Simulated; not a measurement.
Species: C$_{2}$HNO, SMILES `N=C=C=O` with one electron removed (charge 1, multiplicity 2), formula C$_{2}$HNO.

Q: How many basis functions does frozen-core CCSD(T)/cc-pVTZ // CAM-B3LYP-D3(BJ)/def2-TZVP run with an electronic-structure code use, how many core orbitals are frozen, and how many electrons are correlated?

A: 134 basis functions and 4 frozen orbitals, which leaves 19 correlated electrons. Core time is of the order of minutes.
